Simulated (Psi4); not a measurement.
Here is a job for Psi4.
```
memory 2 GB

molecule mol {
0 2
  C     0.081337    1.122037   -0.125507
  S    -0.072916   -0.562038    0.133098
  H     0.801812   -0.957823   -0.794812
  H    -0.532767    1.739243    0.497872
  H     0.409589    1.478970   -1.079581
}

set basis sto-3g
set reference uhf
set freeze_core true

energy('mp2')
print_variables()
```

**Question.** What is the computed number of basis functions (MP2/STO-3G (Psi4))?

**Answer.** 17

**Question.** Estimate the total energy that MP2/STO-3G returns for this input.

**Answer.** -432.3201 Eh

**Question.** Give the MP2 correlation energy at the level MP2/STO-3G.

**Answer.** -0.0622 Eh

**Question.** What is the computed nuclear repulsion energy (MP2/STO-3G)?

**Answer.** 51.0672 Eh

These values belong to the state on which the SCF converged, which isn't shown to be the lowest.
